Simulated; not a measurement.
Exchange energies: the exact (Fock) value of the Kohn-Sham orbitals and density-functional approximations, in hartree. Species: Be2+ [He]; Pb3+ [Xe] 4f14 5d10 6s1; Zn [Ar] 3d10 4s2; Sr [Kr] 5s2. Method: non-relativistic Kohn-Sham, exchange-only B88, spin-polarised, spherical densities, point nucleus; computed with a radial shooting solver on a logarithmic mesh with Libxc functionals. Every spin shell is full or empty, so the densities are truly spherical. Functionals are evaluated on that one density, not self-consistently.

functional      Be2+      Pb3+        Zn        Sr
exact       -2.26616  -358.388  -69.3969  -101.849
LDA          -1.9489   -344.85   -65.507   -96.326
PBE          -2.2304   -357.11   -69.384   -101.43
PBEsol       -2.1315   -351.96   -67.792   -99.322
revPBE       -2.2636   -357.42   -69.533   -101.61
RPBE         -2.2690   -357.54   -69.591   -101.68
PW91         -2.2373   -358.49   -69.688   -101.87
PW86         -2.2717   -356.91   -69.794   -101.86
OPTX         -2.2606   -365.26   -70.132   -102.79
B86b         -2.2521   -358.33   -69.738   -101.91
EV93         -2.3649   -356.51   -69.801   -101.78
APBE         -2.2662   -359.20   -70.014   -102.27
SCAN         -2.2721   -358.54   -69.758   -102.09
r2SCAN       -2.2721   -357.71   -69.582   -101.80
TASK         -2.2721   -351.95   -67.721   -99.363

Cost: 4 timed runs behind this needed 0.11 to 0.42 s of wall time each, on one thread (processor not recorded).
